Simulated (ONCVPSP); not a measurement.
# zinc: ONCV pseudisation with LDA (Perdew-Zunger), scalar-relativistic reference atom.

| Property | Result |
| --- | --- |
| Element | zinc (Zn) |
| Generator | ONCVPSP 4.0.1 |
| Type | optimised norm-conserving Vanderbilt (ONCV) |
| Functional | LDA (Perdew-Zunger) |
| Relativity | scalar-relativistic |
| Frozen core | [Ar] |
| Valence charge | 12 |
| Reference configuration | 3d10 4s1 (charge +1) |
| Partial waves | 4s: rc 1.65 bohr, ncon 4, nbas 7, qcut 5 1/bohr, 2 projectors, debl 2.1 Ha; p scattering state at 0.14 Ha: rc 1.55 bohr, ncon 4, nbas 9, qcut 4.8 1/bohr, 2 projectors, debl 1.2 Ha; 3d: rc 1.35 bohr, ncon 4, nbas 8, qcut 10.6 1/bohr, 2 projectors, debl 3.5 Ha |
| Local potential | polynomial inside 1.05 bohr (lpopt 4, dvloc0 1 Ha) |
| Core correction | Teter function, fcfact 6, rcfact 1.05 |

All-electron outer shells of the reference configuration (LDA (Perdew-Zunger), scalar-relativistic, ld1.x):

```
shell  level (eV)  outermost node (bohr)  outermost maximum (bohr)
   3p      -93.02                   0.25                      0.59
   3d      -20.12                      –                      0.56
   4s      -14.35                   0.85                      1.99
```

Does the generator finish with these settings?

Yes, a potential is produced and its reference levels are reproduced.

Estimate the cutoffs (Ha) at which the residual kinetic energy of the hardest occupied pseudo-wave falls to 1 and 0.1 mHa per electron.

50 Ha and 57 Ha.

Does the potential have ghost states?

Ghosts flagged at negative energy: s at -306.3 eV, p at -68.8 eV; no localised positive-energy state flagged. A true bound ghost makes a file unfit for plane-wave use.

Which valence shell sets the plane-wave cutoff?

3d: 50 Ha for 1 mHa per electron, against 7 Ha for 4s.

Its largest configuration-test error is +51 meV (3d9 4s0). 1 of 4 tests not solved or not reliable.

Time and hardware: the ONCVPSP run behind this took 3.4 s (wall time) on one thread (processor not recorded).
